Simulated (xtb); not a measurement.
By single points with CAM-B3LYP-D3(BJ)/def2-SVP this is an excited spin state. This state lies 0.81 eV above the broken-symmetry singlet at the restricted geometry.

Species: [3]rhombene `c1cc2cc3ccc4cc5cccc6cc7ccc8cc(c1)c2c1c3c4c(c56)c7c81` (charge 0, multiplicity 3).

Q: Give a relaxed geometry from GFN2-xTB in xtb 6.7.1.

A: the end point of this relaxation (outside a Z-matrix the atoms follow the SMILES, hydrogens last).
Z-matrix (Å, degrees):
```
C
C 1 1.4159
C 1 1.4167 2 120.10
C 3 1.3994 1 119.30 2 179.97
H 4 1.0810 3 119.17 1 -179.94
C 4 1.3977 5 119.18 3 179.98
C 6 1.4144 4 122.12 5 -0.03
H 7 1.0800 6 118.80 4 0.08
C 7 1.3811 8 120.41 6 179.97
H 9 1.0808 7 119.52 8 -0.04
C 9 1.3811 10 119.52 7 179.98
H 11 1.0800 9 120.41 10 -0.01
C 11 1.4144 12 118.80 9 -179.99
C 13 1.3977 11 122.12 12 0.10
H 14 1.0810 13 119.19 11 -0.01
C 14 1.3994 15 119.17 13 -179.98
C 16 1.4167 14 119.30 15 -179.94
C 17 1.4159 16 120.10 14 179.94
C 2 1.4167 1 120.10 3 0.06
C 19 1.3994 2 119.30 1 179.99
H 20 1.0810 19 119.17 2 -179.98
C 20 1.3977 21 119.18 19 179.99
C 22 1.4144 20 122.12 21 -0.01
H 23 1.0800 22 118.80 20 0.02
C 23 1.3811 24 120.41 22 -180.00
H 25 1.0808 23 119.51 24 0.01
C 25 1.3811 26 119.52 23 -179.98
H 27 1.0800 25 120.42 26 -0.01
C 27 1.4144 28 118.80 25 -179.99
C 29 1.3977 27 122.12 28 0.01
H 30 1.0810 29 119.18 27 -0.02
C 30 1.3994 31 119.16 29 -179.98
C 2 1.4169 1 120.02 3 -179.94
C 33 1.4080 2 120.02 1 179.98
C 1 1.4169 2 120.02 19 -179.93
C 35 1.4081 1 120.02 2 179.95
C 3 1.4214 4 122.12 5 0.07
C 37 1.3589 3 121.32 4 179.98
H 38 1.0809 37 120.50 3 -179.96
H 37 1.0809 38 120.50 39 0.01
C 32 1.4214 30 122.12 31 0.03
C 41 1.3589 32 121.32 30 179.94
H 41 1.0809 42 120.50 16 -179.98
H 42 1.0809 41 120.50 43 0.01
```
